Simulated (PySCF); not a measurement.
A side-by-side comparison of computed properties.

First species: C₆H₉FS.
InChI=1S/C6H9FS/c1-3-4-6(7)5-8-2/h1,6H,4-5H2,2H3/t6-/m0/s1

Second species: C4H8NOP.
Numbering: `[CH3:1][N:2]([CH3:3])[P:4]1(=[O:5])[CH:6]=[CH:7]1` (hydrogens: H8, H9, H10 on C1; H11, H12, H13 on C3; H14 on C6; H15 on C7)

Structure used (GFN2-xTB), in Å, numbered top down from 1:
```
atom  x, y, z in Å
C1    -1.0651    0.6427   -0.8165
N2    -0.5348   -0.2637    0.1679
C3    -1.3573   -1.4079    0.4847
P4     1.0602   -0.2361    0.6387
O5     1.4170   -1.2623    1.6176
C6     2.1766    0.5622   -0.5150
C7     1.7882    1.3906    0.4839
H8    -1.2275    0.1428   -1.7773
H9    -0.3692    1.4663   -0.9609
H10   -2.0214    1.0448   -0.4716
H11   -0.8206   -2.0390    1.1898
H12   -1.5933   -1.9906   -0.4116
H13   -2.2944   -1.0788    0.9424
H14    2.8310    0.6337   -1.3643
H15    2.0061    2.4033    0.7702
```

Levels: PBE0/pcSseg-1 for dipole moment, HOMO energy, LUMO energy and HOMO–LUMO gap; GFN2-xTB for rotational constant A and rotational constant C. Geometries: GFN2-xTB. Each species is one conformer at its optimised geometry, gas phase, non-relativistic unless stated. Electronic properties by PySCF.

Dipoles, sizes and rotational constants follow the conformer. The torsions of the flexible species, by atom-mapped SMILES:
- `[CH:1]#[C:2][CH2:3][C@H:4]([F:5])[CH2:6][S:7][CH3:8]`: C2–C3–C4–F5 -174°, C3–C4–C6–S7 -139°, C4–C6–S7–C8 81°
- `[CH3:1][N:2]([CH3:3])[P:4]1(=[O:5])[CH:6]=[CH:7]1`: C1–N2–P4–O5 -178°

Values for the first species:

- Dipole moment: 2.60 D
- HOMO energy: -6.47 eV
- LUMO energy: 0.68 eV
- HOMO–LUMO gap: 7.15 eV
- Rotational constant A: 1.857 GHz
- Rotational constant C: 0.837 GHz

Problem. Estimate the same properties for the second species, and the change in each.

Solution. 
```csv
property,first,second,second less first
dipole moment,2.60 D,4.30 D,+1.70 D
HOMO energy,-6.47 eV,-6.75 eV,-0.28 eV
LUMO energy,0.68 eV,-0.69 eV,-1.37 eV
HOMO–LUMO gap,7.15 eV,6.06 eV,-1.09 eV
rotational constant A,1.857 GHz,3.427 GHz,+1.570 GHz
rotational constant C,0.837 GHz,1.476 GHz,+0.639 GHz
```

On the first: In atomic units the dipole is 1.02 e·bohr (1 au = 2.5417 D).

On the second: In atomic units the dipole is 1.69 e·bohr (1 au = 2.5417 D). A dipole of 4.30 D is allowed in C1, and pure rotational transitions are dipole-allowed.

Cost: of two timed runs behind this (PBE0/pcSseg-1 NMR shielding; inputs of 15 to 17 atoms), the shorter took 29 s of wall time and the longer 61 s, on one thread (processor not recorded).
